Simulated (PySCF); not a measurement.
Input for PySCF:
```python
from pyscf import gto, scf, dft

mol = gto.Mole()
mol.atom = '''
    C     1.52174170    0.61007953    0.15480626
    Si    0.09075186   -0.48666526   -0.24365779
    C    -1.51187863    0.36127300    0.31477419
    H     2.53862615    0.31802367   -0.04021949
    H     1.41387604    1.58674764    0.59320017
    H     0.02745229   -0.74749305   -1.69272064
    H     0.22992818   -1.78305326    0.44183991
    H    -1.51054122    0.54702469    1.38501196
    H    -2.37946502   -0.25228421    0.09084424
    H    -1.64958091    1.31623309   -0.18422968
'''
mol.basis = '6-31g*'
mol.spin = 1
mol.verbose = 4
mol.build()

mf = dft.UKS(mol)
mf.xc = 'blyp'
mf.disp = 'd3zero'
mf.kernel()
mf.analyze()
```

Problem. Give the <S^2> at the level BLYP-D3ZERO/6-31G* (PySCF).

Solution. 0.753

Problem. Predict the dipole moment from BLYP-D3ZERO/6-31G*.

Solution. 0.67 D

Problem. What nuclear repulsion energy does BLYP-D3ZERO/6-31G* give?

Solution. 106.0458 Eh

These values belong to the state on which the SCF converged, which isn't shown to be the lowest.
